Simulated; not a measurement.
The hassium ion Hs3+, configuration [Rn] 5f14 6d5 (not the ground configuration). All-electron calculation, scalar-relativistic Kohn-Sham, B86b exchange with PBE correlation, spin-unpolarised, spherical densities, finite nucleus; Fermi nuclear charge, rms radius 5.97 fm (estimated from 0.836 A^(1/3) + 0.57 fm). Program: a radial shooting solver on a logarithmic mesh with Libxc functionals.

Unscreened Slater integrals over Kohn-Sham orbitals (eV). Empty in this configuration: 7s.

| integral | value |
|---|---|
| F0(6d,6d) | 13.419 |
| F2(6d,6d) | 7.2077 |
| F4(6d,6d) | 4.8387 |
| F0(6d,5f) | 16.699 |
| F2(6d,5f) | 5.0109 |
| F4(6d,5f) | 2.5088 |
| G1(6d,5f) | 1.8756 |
| G3(6d,5f) | 1.6270 |
| G5(6d,5f) | 1.2947 |
| F0(6d,6p) | 15.395 |
| F2(6d,6p) | 7.5437 |
| G1(6d,6p) | 8.4069 |
| G3(6d,6p) | 5.3007 |
| F0(6d,6s) | 16.177 |
| G2(6d,6s) | 3.9054 |
| F0(6d,7s) | 11.302 |
| G2(6d,7s) | 4.1029 |
| F0(5f,5f) | 30.754 |
| F2(5f,5f) | 15.589 |
| F4(5f,5f) | 10.344 |
| F6(5f,5f) | 7.6653 |
| F0(5f,6p) | 22.265 |
| F2(5f,6p) | 9.1282 |
| G2(5f,6p) | 4.7299 |
| G4(5f,6p) | 3.6980 |
| F0(5f,6s) | 26.237 |
| G3(5f,6s) | 7.2255 |
| F0(5f,7s) | 12.886 |
| G3(5f,7s) | 0.64511 |
| F0(6p,6p) | 19.072 |
| F2(6p,6p) | 10.469 |
| F0(6p,6s) | 20.948 |
| G1(6p,6s) | 12.441 |
| F0(6p,7s) | 12.208 |
| G1(6p,7s) | 1.5034 |
| F0(6s,6s) | 23.866 |
| F0(6s,7s) | 12.574 |
| G0(6s,7s) | 0.56925 |
| F0(7s,7s) | 10.187 |

Derived for the open shells (J is the average intra-shell exchange parameter used in DFT+U). 6d: Racah B = F2/49 - 5 F4/441 = 0.09224 eV, C = 35 F4/441 = 0.3840 eV, C/B = 4.16, F4/F2 = 0.671, J = (F2 + F4)/14 = 0.8605 eV.

The run behind this needed 0.26 s of wall time on one thread (processor not recorded).
